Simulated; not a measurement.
`C/N=C\[SiH3]` + `CC[SeH]` → `CC[Se][SiH3]` + `C=NC` at 400 K and 1 bar (ligand exchange at the Si–C bond).

Calculated with an electronic-structure code (gas phase, PBE0-D4/def2-TZVP geometries, no zero-point term in ΔE). CCSD(T)/CBS is the MP2 limit (def2-TZVPP, def2-QZVPP) plus CCSD(T) − MP2 in def2-TZVPP, frozen cores. For Se outer-core shells are correlated without core-valence functions, which leaves a few kJ/mol of doubt a bond. Scalar relativity is left out up to krypton. One conformer a species, not always the lowest.

```
       species  CCSD(T)/CBS energy (Eh)  H − E (kJ/mol)  S (J/(mol·K))
`C/N=C\[SiH3]`               -424.05135           247.9          348.5
     `CC[SeH]`              -2480.41858           216.4          322.5
`CC[Se][SiH3]`              -2770.72164           274.0          396.1
        `C=NC`               -133.77870           198.2          278.7
```

H − E and S are ideal-gas, rigid-rotor, harmonic terms from PBE0-D4/def2-TZVP, for one conformer and one mirror image of each species. 1 Eh = 2625.50 kJ/mol, R = 8.31446 J/(mol·K).

Problem. By hand: ΔE, ΔH, ΔS and ΔG.

Solution. ΔE = (-2770.72164) + (-133.77870) − (-424.05135) − (-2480.41858) = -0.03041 Eh = -79.8 kJ/mol. Δ(H − E) = 274.0 + 198.2 − 247.9 − 216.4 = 7.9, so ΔH = -71.9 kJ/mol. ΔS = 396.1 + 278.7 − 348.5 − 322.5 = 3.8 J/(mol·K). ΔG = -71.9 − 400 × (3.8)/1000 = -73.4 kJ/mol.

Problem. By hand: the equilibrium constant, and the temperature at which ΔG would vanish if ΔH and ΔS stayed fixed.

Solution. log₁₀ K = −ΔG/(RT ln 10) = 9.6. ΔH and −TΔS have one sign here, so there is no such temperature. One of them is within its doubt of zero, so this could turn.

The number of gas molecules stays the same, so ΔS is small and ΔH decides. A doubt of 5 kJ/mol in ΔE shifts log₁₀ K by 0.7 here. Other conformers and mirror images would add mixing entropy, several J/(mol·K) or more a flexible species. Modes under 60 cm⁻¹, often nearly free rotors, make the harmonic entropy too high. These are equilibria of isolated gas molecules and say nothing of rates. Largest T1 diagnostic: 0.012 (customary marks: 0.02 for closed shells, 0.045 for open ones).

Wall-clock times of runs on species here (8 to 12 atoms): PBE0-D4/def2-TZVPP single point (4 runs), 1.8 to 3.8 s each; PBE0-D4/def2-TZVP relaxation (4 runs), 22 to 26 s each; MP2/def2-QZVPP single point (4 runs), 12 to 33 s each; PBE0-D4/def2-TZVP vibrational analysis (4 runs), 58 s to 3.2 min each; CCSD(T)/def2-TZVPP single point (4 runs), 21 s to 8.3 min each. They ran on 2 to 4 threads of Arm Neoverse V1 (where recorded). Some hosts were shared, and the program was a development build.
